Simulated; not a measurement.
Relaxation of CH4NOSi (8 atoms, charge 1, multiplicity 1), to a largest force component of 0.02 eV/Å in at most 50 steps.

All numbers below come from RKS PBE/def2-SVP.

```xyz
8
Properties=species:S:1:pos:R:3:forces:R:3
C -0.460 1.474 -0.524 -0.50 3.35 -0.71
O -0.144 0.125 -0.174 -0.48 2.40 -0.53
Si 0.389 -1.161 0.449 3.73 -6.00 4.06
N 1.001 -2.435 1.177 -0.31 0.16 -0.32
H -0.790 0.038 -0.919 -2.29 0.56 -2.47
H -0.758 2.022 0.370 -0.57 0.14 0.33
H 0.415 1.940 -0.978 0.35 0.09 -0.50
H 0.839 -3.410 0.919 0.07 -0.71 0.14
```

Q: Where does it end, and by what steps?

A: The forces met the threshold. The force dipped under the threshold on the way, but the program's further checks kept it going. Limits of this set-up: the dipole of an ion depends on the origin. After 24 steps the energy has fallen by 5.626 eV; H5 moved furthest, 1.38 Å. Parted: O2–H5. Joined: C1–H5.

| step | energy less start (eV) | largest force component (eV/Å) | accepted |
| --- | --- | --- | --- |
| 0 | 0.0000 | 5.998 | yes |
| 1 | -0.8477 | 3.043 | yes |
| 2 | -1.4396 | 1.136 | yes |
| 3 | -1.7809 | 1.619 | yes |
| 4 | -2.3340 | 2.421 | yes |
| 5 | -3.1332 | 3.082 | yes |
| 6 | -4.0084 | 2.975 | yes |
| 7 | -5.1297 | 1.632 | yes |
| 8 | -5.3892 | 1.116 | yes |
| 9 | -5.5625 | 0.787 | yes |
| 10 | -5.6133 | 0.899 | yes |
| 11 | -5.6179 | 0.440 | yes |
| 12 | -5.6239 | 0.164 | yes |
| 13 | -5.6250 | 0.027 | yes |
| 14 | -5.6251 | 0.022 | yes |
| 15 | -5.6254 | 0.009 | yes |
| 16 | -5.5864 | 0.995 | no |
| 17 | -5.6251 | 0.130 | no |
| 18 | -5.6256 | 0.018 | yes |
| 19 | -5.6245 | 0.280 | no |
| 20 | -5.6260 | 0.063 | yes |
| 21 | -5.6261 | 0.037 | yes |
| 22 | -5.6261 | 0.057 | yes |
| 23 | -5.6263 | 0.034 | yes |
| 24 | -5.6264 | 0.007 | yes |

```xyz
8
Properties=species:S:1:pos:R:3
C -0.426 1.278 -0.525
O -0.051 -0.121 -0.357
Si 0.603 -1.274 0.488
N 0.600 -2.782 0.968
H -1.117 1.290 -1.389
H -0.930 1.633 0.392
H 0.485 1.863 -0.746
H 1.329 -3.295 1.489
```

Whether the end is a true minimum wasn't checked by a vibrational analysis.

Time of the run: 37 s on 1 thread of AMD EPYC 9R14 (Zen 4), with other jobs on the host, peak memory 0.25 GiB.
